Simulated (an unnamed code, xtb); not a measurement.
Species: hydrogen bromide, HBr (charge 0, singlet). SMILES: Br

Atoms: Br1, H2. Bonds: Br1-H2.

Optimised bond lengths (Å) and angles (degrees) at several levels: GFN2-xTB with xtb; PBE/def2-TZVP with the unnamed code; B3LYP-D3(BJ)/def2-TZVP with the unnamed code.

| coordinate | GFN2-xTB | PBE/def2-TZVP | B3LYP-D3(BJ)/def2-TZVP |
|---|---|---|---|
| Br1-H2 | 1.402 | 1.433 | 1.425 |
